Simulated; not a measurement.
The gradient vanishes at this geometry of [GeH2Cl]−.

```xyz
4

Ge     0.1342     0.2325     0.0000
H      1.6424     0.0417     0.0000
H     -0.7851     1.4432     0.0000
Cl    -0.9916    -1.7174     0.0000
```
Charge -1, spin multiplicity 1.

Task: Is this stationary point a minimum or a saddle point for PBE/def2-TZVPD, restricted as run? Give the evidence from the Hessian.

Result: First-order saddle, 1165i cm⁻¹. Modes (cm⁻¹): 1165i, 341, 485, 731, 2153, 2194. The lowest imaginary mode moves mainly H2, H3. Stepping along it and relaxing lowers the energy by 51.8 kcal/mol: the bonds are kept, in a shape that is pyramidal, angles summing to 279° (that point against this one: Cl–Ge 2.39 against 2.25 Å; Ge–H 1.63 against 1.52 Å; the H–Ge–H angle smaller by 44°), and the point group is then Cs (minimum).
